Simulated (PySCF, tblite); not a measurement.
Isomers of C3H10N2SSi, one GFN2-xTB conformer each. Single-point energies are computed at PBE0/pcSseg-1 (PySCF, gas phase, no added dispersion term), electronic only.

```json
{"SMILES": "[H]/N=C\\CN(C)[SiH2]S", "GFN2-xTB relative energy (kcal/mol)": "1.3"}
{"SMILES": "[H]/N=C/[C@H](C)N[SiH2]S", "GFN2-xTB relative energy (kcal/mol)": "0.0"}
```

Conformers: `[H]/[N:5]=[CH:4]\[CH2:3][N:2]([CH3:1])[SiH2:6][SH:7]` with C1–N2–C3–C4 -70°, N2–C3–C4–N5 143°, C1–N2–Si6–S7 172°, N2–Si6–S7–H -65°; `[H]/[N:4]=[CH:3]/[C@H:2]([CH3:1])[NH:5][SiH2:6][SH:7]` with C1–C2–C3–N4 119°, C1–C2–N5–Si6 150°, C2–N5–Si6–S7 -51°, N5–Si6–S7–H -55°.

Problem. What does PBE0/pcSseg-1 give for the same structures?

Solution. 
```csv
SMILES,PBE0/pcSseg-1 E (Eh),PBE0/pcSseg-1 (kcal/mol),GFN2-xTB (kcal/mol),point group
[H]/N=C/[C@H](C)N[SiH2]S,-916.96227,0.0,0.0,C1
[H]/N=C\CN(C)[SiH2]S,-916.94532,10.6,1.3,C1
```

Both levels put the same isomer lowest. 

Problem. Which frontier levels, dipoles and rotational constants go with these structures?

Solution. 
```csv
SMILES,"HOMO (eV, PBE0/pcSseg-1)",LUMO (eV),dipole (D),"A, B, C (MHz)"
[H]/N=C/[C@H](C)N[SiH2]S,-7.07,-0.18,2.98,"2679, 1039, 896.1"
[H]/N=C\CN(C)[SiH2]S,-6.80,-0.20,2.16,"2610, 1035, 782.7"
```

Problem. What happens when harmonic zero-point energies from GFN2-xTB frequencies are added?

Solution. 
```json
{"SMILES": "[H]/N=C/[C@H](C)N[SiH2]S", "ZPE (kcal/mol)": "80.0", "electronic (kcal/mol)": "0.0", "with ZPE (kcal/mol)": "0.0"}
{"SMILES": "[H]/N=C\\CN(C)[SiH2]S", "ZPE (kcal/mol)": "79.8", "electronic (kcal/mol)": "10.6", "with ZPE (kcal/mol)": "10.5"}
```

The zero-point energies span 0.2 kcal/mol. The order is unchanged.

Wall time of the runs with 17 atoms in the input: PBE0/pcSseg-1 NMR shielding in PySCF (2 runs), 67 to 95 s each. They ran on one thread of Arm Neoverse N1 or Intel Xeon at 2.5 GHz. Each time covers all that its run computed. The hosts were shared with other jobs, which can slow a run.
